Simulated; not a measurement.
vanadium atom (V), quartet (typed; the unrestricted solution is spin-contaminated).

The program was given this input:
Input:
```yaml
crystal:
  periodic: [false, false, false]
  atoms:
    - {symbol: V, position_ang: [0.00000000, 0.00000000, 0.00000000]}
basis:
  gaussian:
    orbitals: cc-pVDZ
hamiltonian:
  xc: cam_b3lyp
magnetization: {spin_polarized: true, initial_magnetization: 3}
```

Problem. Give the <S^2> at the level CAM-B3LYP/cc-pVDZ.

Solution. 3.969

Problem. What is the computed total energy (CAM-B3LYP/cc-pVDZ)?

Solution. -943.946371 Ha

Problem. What is the computed number of basis functions (CAM-B3LYP/cc-pVDZ)?

Solution. 43
